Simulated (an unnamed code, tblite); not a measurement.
Cost and result up the ladder for SiHMe2I (C₂H₇ISi) (11 atoms). Charge 0, multiplicity 1. Geometry: PBE-D4/def2-SVP.

Cartesian coordinates in Å:
```
Si 0.072 -0.326 0.581
H 1.031 -1.337 1.147
C -0.843 -1.035 -0.903
H -1.380 -1.966 -0.633
H -0.121 -1.271 -1.713
H -1.582 -0.307 -1.293
C 0.962 1.282 0.174
H 1.476 1.690 1.066
H 0.247 2.043 -0.196
H 1.723 1.102 -0.616
I -1.584 0.126 2.385
```

The unnamed code on 4 threads of Arm Neoverse V1 on a shared host; xTB runs through tblite. Times are rough, summed over both states, and most runs start from the orbitals of an earlier one. PBE0-D4/def2-TZVP serves as the yardstick here, not as an exact answer. The other state is a doublet.

In the def2 sets I takes a core potential; there is no spin–orbit coupling. The xTB rows come from tblite. HOMO above LUMO, or a gap near zero within one spin, warns that the state may not be the lowest or that an electron is smeared out.

Raw xTB energies of ions are shifted by several eV.

```
                          level  functions  wall time  vertical IE (eV)  difference from PBE0-D4/def2-TZVP (eV)                                     remarks
                       GFN2-xTB         33          –             13.85                                    4.38                                           –
                       GFN1-xTB         40          –             14.22                                    4.75                                           –
               PBE-D4/def2-TZVP        191      9.3 s              9.26                                   -0.22  gap within one spin near zero (+1 doublet)
PBE0-D4/def2-TZVP (with forces)        191       17 s              9.47                                    0.00                                           –
            r2SCAN-D4/def2-TZVP        191       20 s              9.39                                   -0.08                                           –
```
